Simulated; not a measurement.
All-electron atom: No3.25+ in [Xe] 4f14 5d10 5f14 6p6 6s(up 0.5, down 0.25) (fractional occupations, a model configuration). Method: scalar-relativistic Kohn-Sham, PBEsol, spin-polarised, spherical densities, finite nucleus; Fermi nuclear charge, rms radius 5.9 fm (estimated from 0.836 A^(1/3) + 0.57 fm); computed with a radial shooting solver on a logarithmic mesh with Libxc functionals.

Normalised radial functions P(r) = r R(r), r in bohr:

| r | 6s up | 6s down | 5f down |
|---|---|---|---|
| 0.002107 | 0.1370 | 0.1370 | 0.0000 |
| 0.00281 | 0.1492 | 0.1492 | 0.0000 |
| 0.003778 | 0.1554 | 0.1553 | 0.0000 |
| 0.005039 | 0.1504 | 0.1504 | 0.0000 |
| 0.006774 | 0.1280 | 0.1280 | 0.0001 |
| 0.009035 | 0.0833 | 0.0833 | 0.0002 |
| 0.01215 | 0.0106 | 0.0106 | 0.0005 |
| 0.0162 | -0.0811 | -0.0811 | 0.0015 |
| 0.02161 | -0.1731 | -0.1730 | 0.0040 |
| 0.02905 | -0.2257 | -0.2257 | 0.0106 |
| 0.03875 | -0.1838 | -0.1838 | 0.0260 |
| 0.0521 | -0.0169 | -0.0169 | 0.0612 |
| 0.06949 | 0.2061 | 0.2060 | 0.1293 |
| 0.09268 | 0.3160 | 0.3160 | 0.2449 |
| 0.1246 | 0.1289 | 0.1289 | 0.4067 |
| 0.1662 | -0.2622 | -0.2622 | 0.5478 |
| 0.2234 | -0.4229 | -0.4228 | 0.5502 |
| 0.298 | -0.0162 | -0.0162 | 0.2926 |
| 0.3975 | 0.5452 | 0.5451 | -0.2116 |
| 0.5344 | 0.4523 | 0.4521 | -0.7680 |
| 0.7127 | -0.3506 | -0.3508 | -1.0617 |
| 0.9583 | -1.0388 | -1.0386 | -1.0071 |
| 1.278 | -1.0235 | -1.0232 | -0.7418 |
| 1.718 | -0.5766 | -0.5770 | -0.4362 |
| 2.292 | -0.1991 | -0.1995 | -0.2076 |
| 3.057 | -0.0389 | -0.0391 | -0.0746 |
| 4.11 | -0.0034 | -0.0035 | -0.0174 |

6s up: eigenvalue -97.881 eV, 5 radial nodes at r = 0.0126, 0.0533, 0.138, 0.300, 0.637 bohr, <r> = 1.19 bohr, 90 % of the charge inside 1.69 bohr. 6s down: eigenvalue -97.685 eV, 5 radial nodes at r = 0.0126, 0.0533, 0.138, 0.300, 0.637 bohr, <r> = 1.19 bohr, 90 % of the charge inside 1.69 bohr. 5f down: eigenvalue -39.923 eV, 1 radial node at r = 0.356 bohr, <r> = 1.01 bohr, 90 % of the charge inside 1.60 bohr.

The run behind this needed 0.45 s (wall time) on one thread (processor not recorded).
